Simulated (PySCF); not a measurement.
Species: Cu(CO)(SiH3), CH3CuOSi (singlet state).
SMILES: `[O+]#[C-]->[Cu][SiH3]`

The closed-shell ground state was solved at several levels (PySCF, density fitting, gas phase, non-relativistic). Geometry: PBE0-D3(BJ)/def2-SVP; no solvent, vibrations or thermal averaging.

```
                          level  basis functions  total energy (Eh)  HOMO (eV)  LUMO (eV)  gap (eV)  dipole (D)
  PBE/pcSseg-1 (pcSseg-2 on Cu)              146         -2044.6739      -5.90      -3.45      2.45        4.03
B3LYP/pcSseg-1 (pcSseg-2 on Cu)              146         -2045.2576      -6.57      -2.77      3.80        4.57
 PBE0/pcSseg-1 (pcSseg-2 on Cu)              146         -2044.6748      -6.72      -2.53      4.19        4.73
```

Q: What might wB97X-D/def2-SVPD (125 basis functions) give for the same quantities?

A: Total energy -2044.7504 Eh, HOMO -8.40 eV, LUMO -0.89 eV, gap 7.51 eV, dipole 4.94 D.

Q: Over all these levels, which gives the widest orbital gap and which the narrowest?

A: wB97X-D/def2-SVPD (range-separated hybrid) has the widest, 7.51 eV, and PBE/pcSseg-1 (pcSseg-2 on Cu) (GGA) the narrowest, 2.45 eV. Functional and basis both differ between the two, so the spread mixes both effects.

Q: In the pcSseg-1 (pcSseg-2 on Cu) basis, how does the gap go with the fixed share of exact exchange?

A: PBE (0 %) 2.45 eV; B3LYP (20 %) 3.80 eV; PBE0 (25 %) 4.19 eV. Each rise in the share widens the gap here.

Q: How far do the dipole and the HOMO energy spread over the levels?

A: The dipole runs from 4.03 to 4.94 D (mean 4.57 D) and the HOMO from -8.40 to -5.90 eV.

wB97X-D is run here without its empirical dispersion term; that term would change no orbital, density or response property at a fixed geometry.

Wall time of the runs with 7 atoms in the input: B3LYP/pcSseg-1 Cu:pcSseg-2 NMR shielding, 8.2 s; PBE0/pcSseg-1 Cu:pcSseg-2 NMR shielding, 10 s; TDDFT wB97X-D/def2-SVPD, 11 s; PBE/pcSseg-1 Cu:pcSseg-2 NMR shielding, 14 s. They ran on one thread (processor not recorded). This isn't a like-for-like benchmark.
